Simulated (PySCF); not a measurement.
The aim was a calculation of C$_{3}$H$_{10}$N (SMILES CC[NH2+]C), charge +1, singlet, geometry from GFN2-xTB with BLYP/STO-3G (PySCF).

Here is a job for PySCF.
```python
from pyscf import gto, scf, dft

mol = gto.M(
    atom='''
C     1.212965   -0.435057    1.057457
C     0.493405    0.730069    0.405607
N    -0.229128    0.305727   -0.833645
C    -1.426797   -0.523694   -0.585809
H     1.901380   -0.911491    0.363196
H     1.795852   -0.064582    1.895764
H     0.523502   -1.178712    1.445334
H     1.215044    1.499857    0.126018
H    -0.234334    1.167764    1.090651
H     0.428525   -0.224436   -1.420569
H    -0.512179    1.141324   -1.358938
H    -2.127952    0.019403    0.044817
H    -1.916450   -0.768342   -1.526111
H    -1.146926   -1.448788   -0.088174
''',
    basis='sto-3g',
    charge=1,
    spin=0,
    verbose=4,
)

mf = dft.RKS(mol)
mf.xc = 'blyp'
mf.grids.level = 0
mf.kernel()
mf.analyze()
```

It wrote (shortened):

```
PySCF version 2.14.0

[INPUT] verbose = 4
[INPUT] num. atoms = 14
[INPUT] num. electrons = 34
[INPUT] charge = 1
[INPUT] spin (= nelec alpha-beta = 2S) = 0
[INPUT] symmetry False subgroup None
[INPUT] Mole.unit = angstrom
[INPUT] Symbol           X                Y                Z      unit          X                Y                Z       unit  Magmom
[...]
nuclear repulsion = 143.761313189736
number of shells = 22
number of NR pGTOs = 90
number of NR cGTOs = 30
basis = sto-3g
ecp = {}

******** <class 'pyscf.dft.rks.RKS'> ********
method = RKS
initial guess = minao
damping factor = 0
level_shift factor = 0
DIIS = <class 'pyscf.scf.diis.CDIIS'>
diis_start_cycle = 1
diis_space = 8
diis_damp = 0
SCF conv_tol = 1e-09
SCF conv_tol_grad = None
SCF max_cycles = 50
direct_scf = True
direct_scf_tol = 1e-13
XC library pyscf.dft.libxc version 7.1.2
    S. Lehtola, C. Steigemann, M. J. T. Oliveira, and M. A. L. Marques,  SoftwareX 7, 1–5 (2018)
XC functionals = blyp
    A. D. Becke,  Phys. Rev. A 38, 3098 (1988)
    C. Lee, W. Yang, and R. G. Parr,  Phys. Rev. B 37, 785 (1988)
    B. Miehlich, A. Savin, H. Stoll, and H. Preuss,  Chem. Phys. Lett. 157, 200 (1989)
radial grids:
    Treutler-Ahlrichs [JCP 102, 346 (1995); DOI:10.1063/1.469408] (M4) radial grids

becke partition: Becke, JCP 88, 2547 (1988); DOI:10.1063/1.454033
pruning grids: <function nwchem_prune>
grids dens level: 0
symmetrized grids: False
atomic radii adjust function: <function treutler_atomic_radii_adjust>
small_rho_cutoff = 0
Set gradient conv threshold to 3.16228e-05
Initial guess from minao.
tot grids = 10520
init E= -172.964289907148
[...]
cycle= 1 E= -172.620093080393  delta_E= 0.344  |g|= 0.211  |ddm|= 4.19
[...]
cycle= 2 E= -172.620032287243  delta_E= 6.08e-05  |g|= 0.237  |ddm|= 0.637
[...]
cycle= 3 E= -172.636428487291  delta_E= -0.0164  |g|= 0.0261  |ddm|= 0.32
[...]
cycle= 4 E= -172.636622312336  delta_E= -0.000194  |g|= 0.00871  |ddm|= 0.042
[...]
cycle= 5 E= -172.636643678957  delta_E= -2.14e-05  |g|= 0.00119  |ddm|= 0.0117
[...]
cycle= 6 E= -172.636644128008  delta_E= -4.49e-07  |g|= 0.000215  |ddm|= 0.00186
[...]
cycle= 7 E= -172.63664414324  delta_E= -1.52e-08  |g|= 6.03e-05  |ddm|= 0.000371
[...]
cycle= 8 E= -172.636644144424  delta_E= -1.18e-09  |g|= 3e-06  |ddm|= 8.63e-05
[...]
cycle= 9 E= -172.636644144428  delta_E= -4.04e-12  |g|= 5.45e-07  |ddm|= 6.2e-06
[...]
Extra cycle  E= -172.636644144428  delta_E= 2.84e-13  |g|= 5.05e-07  |ddm|= 1.53e-06
converged SCF energy = -172.636644144428
**** SCF Summaries ****
Total Energy =                        -172.636644144428118
Nuclear Repulsion Energy =             143.761313189736114
One-electron Energy =                 -507.722969675786203
Two-electron Energy =                  191.325012341621971
Two-electron Coulomb Energy =          217.730535836343137
DFT Exchange-Correlation Energy =      -26.405523494721162
HOMO-LUMO gap [eV] =                    12.432388881538575
**** MO energy ****
[...]
 ** Mulliken pop on meta-lowdin orthogonal AOs  **
 ** Mulliken pop  **
[...]
 ** Mulliken atomic charges  **
charge of    0C =     -0.14868
charge of    1C =      0.00518
charge of    2N =      0.01703
charge of    3C =     -0.06566
charge of    4H =      0.06862
charge of    5H =      0.09439
charge of    6H =      0.07176
charge of    7H =      0.09170
charge of    8H =      0.09193
charge of    9H =      0.23361
charge of   10H =      0.23469
charge of   11H =      0.10125
charge of   12H =      0.10223
charge of   13H =      0.10193

WARN: System has nonzero charge 1; the dipole moment is origin-dependent.
Location of origin: [0. 0. 0.]

Dipole moment(X, Y, Z, Debye): -0.91773,  1.03893, -2.85873
```

Problem. Why isn't this the intended calculation, and what should change?

Solution. grids.level = 0 is too coarse. The run ends without an error, but with the wrong result: -172.63664 Eh against -172.62749 Eh for the correct input (-5.75 kcal/mol). Signs: electrons on the grid 33.999 in place of 34.000. Mend: leave the default.
```diff
 mf.xc = 'blyp'
-mf.grids.level = 0
 mf.kernel()
```
